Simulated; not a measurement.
Reaction (formal exchange of groups at the Si–Si bond): `O[SiH](F)[SiH2]S` + `[CH3][AlH2]` → `[CH3][AlH][SiH2]S` + `O[SiH2]F`

Gas-phase electronic energies from the program, PBE0-D4/def2-TZVP geometries. CCSD(T)/CBS is the MP2 limit (def2-TZVPP, def2-QZVPP) plus CCSD(T) − MP2 in def2-TZVPP, frozen cores. This one scheme is used for every species. DFT in def2-TZVPP. B3LYP here is the variant with VWN-RPA as its local correlation; programs differ in this. Each species was taken in one conformer, which may not be the lowest.

| level | ΔE (kcal/mol) | difference from CCSD(T)/CBS |
| --- | --- | --- |
| PBE0-D4 | -2.7 | 0.9 |
| B3LYP-D4 | -2.0 | 1.6 |
| HF/def2-TZVPP | -5.2 | -1.6 |
| MP2/def2-TZVPP | -3.9 | -0.3 |
| CCSD/def2-TZVPP | -4.3 | -0.7 |
| CCSD(T)/def2-TZVPP | -4.0 | -0.4 |
| HF/def2-QZVPP | -5.2 | -1.6 |
| MP2/def2-QZVPP | -3.6 | 0.0 |
| SCS-MP2/def2-QZVPP | -3.9 | -0.3 |
| MP2/CBS(def2) | -3.5 | 0.1 |
| CCSD(T)/CBS | -3.6 | 0 |

Largest T1 diagnostic among the species: 0.013.

In def2-TZVPP, CCSD(T) changes the Hartree–Fock value by +1.1 kcal/mol (the triples alone add +0.3 kcal/mol) and MP2 changes it by +1.3 kcal/mol. The D4 term adds +1.6 kcal/mol with B3LYP and +0.8 kcal/mol with PBE0; it sums over pairs of atoms, weighted by their polarisabilities, and B3LYP, whose exchange is more repulsive, gets the larger term.

CCSD(T)/CBS has its own doubt, a few kJ/mol and more with outer-core shells, so smaller differences from it don't rank the levels.

Wall times of runs on species here (6 to 11 atoms): PBE0-D4/def2-TZVPP single point (4 runs), 1.2 to 4 s each on 2 to 4 threads; MP2/def2-QZVPP single point (3 runs), 7.5 to 23 s each on 2 to 4 threads; PBE0-D4/def2-TZVP vibrational analysis (2 runs), 36 to 38 s each on 2 threads; CCSD(T)/def2-QZVPP single point, 6.2 min on 2 threads. The processor was Arm Neoverse V1 (where recorded). Some hosts were shared with other jobs. The program was a development build.
